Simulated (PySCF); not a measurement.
# Substituent chemical shifts

Parent skeleton `[N:1]#[C:2][CH:3]=[CH:4][SiH2:5][OH:6]`; one hydrogen on atom 6 is replaced by X. Hydrogens on one atom are averaged.

- GFN2-xTB geometry
- σ from GIAO-PBE0/pcSseg-1
- program: PySCF 2.14
- fast rotation and ring inversion assumed for equivalent nuclei, one computed conformer, no solvent, non-relativistic Hamiltonian

Chemical shifts δ = σref − σ; 15N vs NH3; TMS for 13C and 29Si and 1H; 17O vs H2O, all at this level.

Parent (X = H): N1 322.5, C2 122.5, C3 122.5, C4 164.9, Si5 -30.1, O6 9.5, H(C3) 5.94, H(C4) 7.24, H(Si5) 5.24 ppm. Effects are Δδ = δ(X) − δ(H), positive for deshielding.

Problem. Give Δδ (ppm) for X = C2H5, cPr, tBu, vinyl, allyl, CH3, nPr, iPr.

Solution. 
| X | SMILES | N1 | C2 | C3 | C4 | Si5 | O6 | H(C3) | H(C4) | H(Si5) |
| --- | --- | --- | --- | --- | --- | --- | --- | --- | --- | --- |
| C2H5 | CCO[SiH2]/C=C/C#N | -0.6 | +0.2 | +1.9 | -5.9 | -4.5 | +11.5 | +0.30 | -0.26 | -0.06 |
| cPr | N#C/C=C/[SiH2]OC1CC1 | -0.5 | -0.2 | -0.6 | +0.6 | -12.7 | +16.5 | -0.36 | +0.26 | -0.21 |
| tBu | CC(C)(C)O[SiH2]/C=C\C#N | +4.8 | +1.3 | +1.3 | -3.7 | -18.8 | +53.4 | +0.45 | -0.37 | +0.11 |
| vinyl | C=CO[SiH2]/C=C/C#N | +1.6 | +0.0 | +3.4 | -8.2 | -3.0 | +83.7 | +0.49 | -0.32 | +0.03 |
| allyl | C=CCO[SiH2]/C=C\C#N | -2.9 | +4.6 | -1.8 | +5.4 | -10.3 | +18.9 | +0.27 | -0.15 | +0.01 |
| CH3 | CO[SiH2]/C=C\C#N | +2.5 | -0.5 | +0.9 | +1.3 | +3.3 | -13.4 | +0.24 | +0.04 | +0.07 |
| nPr | CCCO[SiH2]/C=C/C#N | -0.7 | +0.2 | +2.0 | -5.8 | -4.6 | +10.8 | +0.30 | -0.27 | -0.05 |
| iPr | CC(C)O[SiH2]/C=C/C#N | -0.8 | +0.3 | +1.8 | -5.4 | -9.6 | +37.2 | +0.31 | -0.24 | -0.02 |

Problem. Which position responds most, and to which substituents?

Solution. O6: from -13.4 ppm with CH3 to +83.7 ppm with vinyl.

Experimental scales use liquid or dissolved standards, which lie at an offset from isolated NH3 (liquid NH3: subtract about 20 ppm) and H2O (liquid H2O: subtract about 36 ppm). Unscaled 15N shifts of sp2 nitrogen come out 20 to 40 ppm too high even then.

Run times: 9 timed runs behind this (PBE0/pcSseg-1 NMR shielding; inputs of 11 to 23 atoms) needed 14 to 52 s of wall time each (median 30 s), on one thread of various Arm Neoverse and Intel Xeon processors. The hosts were shared, so the times are rough.
